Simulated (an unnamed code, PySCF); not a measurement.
C3H12Si3, SMILES [SiH3][SiH2][SiH]1CCC1. Atoms are numbered in the order given.

```xyz
18

Si     1.7127     1.0734     1.2542
Si     1.4617    -0.8166    -0.1118
Si    -0.7590    -0.9569    -0.8467
C     -1.4649     0.7241    -1.3925
C     -1.9840     0.8829     0.0610
C     -2.0183    -0.5946     0.5337
H      0.7969     0.9737     2.4338
H      3.1162     1.2107     1.7527
H      1.3583     2.3079     0.4858
H      1.8413    -2.0359     0.6732
H      2.4019    -0.7036    -1.2739
H     -0.9554    -2.1565    -1.7245
H     -0.8178     1.5269    -1.7731
H     -2.2956     0.5817    -2.1029
H     -1.2526     1.4506     0.6599
H     -2.9439     1.4186     0.1519
H     -2.9877    -1.0673     0.3063
H     -1.7840    -0.7768     1.5919
```
Charge 0, spin multiplicity 1.

Coordinates come from a PBE0-D3(BJ)/def2-SVP optimisation. This is a generated structure with no PubChem entry under its InChIKey; it may be hypothetical. The values are those of a single conformer.

Two levels are set side by side: PBE-D3(BJ)/def2-SVP (unnamed code) and PBE0-D3(BJ)/def2-SVP (unnamed code). Each level has its own optimised geometry; the coordinates shown are those of the second. Frequencies come from the Hessian of PySCF at each geometry. Differences are taken from unrounded values.

```tsv
quantity	PBE0-D3(BJ)
mean bond length (Å)	1.511
bond Si1–Si2 (Å)	2.345
bond Si2–Si3 (Å)	2.343
bond Si3–C4 (Å)	1.903
bond Si3–C6 (Å)	1.903
bond C4–C5 (Å)	1.552
bond C5–C6 (Å)	1.552
bond Si1–H7 (Å)	1.497
bond Si1–H8 (Å)	1.496
bond Si1–H9 (Å)	1.497
bond Si2–H10 (Å)	1.499
bond Si2–H11 (Å)	1.499
bond Si3–H12 (Å)	1.499
bond C4–H13 (Å)	1.099
bond C4–H14 (Å)	1.102
bond C5–H15 (Å)	1.103
bond C5–H16 (Å)	1.103
highest harmonic wavenumber (cm⁻¹)	3162
mean harmonic wavenumber (cm⁻¹)	1221
zero-point energy (kcal/mol)	83.80
```

Task: What does PBE-D3(BJ) give, and how far is it from PBE0-D3(BJ)? (An estimate is asked for; the answer gives what the named calculation found.)

Result: 
```
quantity                            PBE-D3(BJ)  PBE-D3(BJ) minus PBE0-D3(BJ)
----------------------------------  ----------  ----------------------------
mean bond length (Å)                     1.520                         0.010
bond Si1–Si2 (Å)                         2.353                         0.008
bond Si2–Si3 (Å)                         2.352                         0.008
bond Si3–C4 (Å)                          1.918                         0.014
bond Si3–C6 (Å)                          1.918                         0.014
bond C4–C5 (Å)                           1.561                         0.009
bond C5–C6 (Å)                           1.561                         0.009
bond Si1–H7 (Å)                          1.507                         0.010
bond Si1–H8 (Å)                          1.506                         0.011
bond Si1–H9 (Å)                          1.507                         0.010
bond Si2–H10 (Å)                         1.510                         0.010
bond Si2–H11 (Å)                         1.510                         0.010
bond Si3–H12 (Å)                         1.511                         0.012
bond C4–H13 (Å)                          1.107                         0.008
bond C4–H14 (Å)                          1.110                         0.008
bond C5–H15 (Å)                          1.111                         0.008
bond C5–H16 (Å)                          1.111                         0.009
highest harmonic wavenumber (cm⁻¹)        3073                           -89
mean harmonic wavenumber (cm⁻¹)           1181                           -40
zero-point energy (kcal/mol)             81.06                         -2.74
```

Exact exchange shortens and stiffens bonds; PBE has none. Differences between two approximate levels are no errors against the true value.
